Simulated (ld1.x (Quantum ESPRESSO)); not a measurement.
helium TM: all-electron and pseudo phase curves

He, norm-conserving Troullier–Martins (Kleinman–Bylander form), made with ld1.x (Quantum ESPRESSO) 7.5 (PBE, non-relativistic). Core none, reference 1s2. Waves: 1s (bound): rc 0.65 bohr; 2p channel at 0.45 Ry: rc 0.60 bohr. Local part: all-electron potential smoothed inside 0.55 bohr (lloc = -1). Core correction: none.

The phase is arctan(r·u′/u) with u = r·R(r), unwrapped; energies in Ry, scanned from -3 to 5 Ry. A pole is an energy at which the radial function vanishes at the test radius. The pseudo phase is shifted by a multiple of π to meet the all-electron one at the reference energy, and phase errors are pseudo minus all-electron; the curves can meet again beyond the range given. Levels narrower than the energy grid can be missing from the lists of poles.

Problem. For each channel, where are the poles, and over which energies does the pseudopotential scatter like the atom?

Solution.

| channel | radius (bohr) | reference energy (Ry) | poles, all-electron | poles, pseudo | unbroken range about the reference energy with phases within 0.05 rad | phase error 1 Ry above the reference energy (rad) |
| --- | --- | --- | --- | --- | --- | --- |
| s | 0.70 | -1.16 | none | none | the whole range | +0.000 |
| p | 0.70 | 0.45 | none | none | the whole range | -0.000 |

Phases in the s channel:

| E (Ry) | all-electron | pseudo |
| --- | --- | --- |
| -3.00 | 0.340 | 0.340 |
| -2.52 | 0.219 | 0.220 |
| -2.04 | 0.083 | 0.083 |
| -1.56 | -0.066 | -0.066 |
| -1.08 | -0.222 | -0.222 |
| -0.60 | -0.380 | -0.380 |
| -0.12 | -0.531 | -0.531 |
| 0.36 | -0.671 | -0.670 |
| 0.84 | -0.795 | -0.794 |
| 1.32 | -0.903 | -0.903 |
| 1.80 | -0.997 | -0.997 |
| 2.28 | -1.078 | -1.077 |
| 2.76 | -1.148 | -1.147 |
| 3.24 | -1.208 | -1.206 |
| 3.72 | -1.260 | -1.259 |
| 4.20 | -1.306 | -1.304 |
| 4.68 | -1.346 | -1.344 |

The calculation behind this took 0.26 s of wall time on one thread (processor not recorded).
